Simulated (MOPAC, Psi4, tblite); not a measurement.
Interaction energy of C2H6 ··· H6B3N3 (SMILES CC and B1NBNBN1), singlet. Monomers: optimised at B3LYP-D3(BJ) (def2-TZVP), held rigid. Orientation: lowest of the rigid-body minima from ten starts at GFN2-xTB. Only R, the distance of the centres of mass, is varied, so the lowest point isn't the relaxed dimer. The table gives interaction energies.

```csv
R / Å,A,B,C
2.98,29.50,9.55,29.99
3.21,13.11,-5.07,8.80
3.40,7.92,-9.56,0.69
3.61,5.52,-10.71,-3.22
3.80,4.25,-10.17,-4.41
4.03,2.99,-8.79,-4.47
4.29,1.83,-7.05,-3.84
4.61,0.91,-5.17,-2.89
5.14,0.26,-2.96,-1.67
5.81,0.06,-1.44,-0.84
6.78,0.02,-0.53,-0.35
8.11,0.01,-0.15,-0.12
```

Energies in kJ/mol.

### Question
Which curve belongs to which method? The methods are AM1, restricted, heats of formation (MOPAC); GFN2-xTB run with tblite 0.5.0; Psi4 with SAPT0/jun-cc-pVDZ, frozen core.

### Answer
A is AM1; B is GFN2-xTB; C is SAPT0/jun-cc-pVDZ.
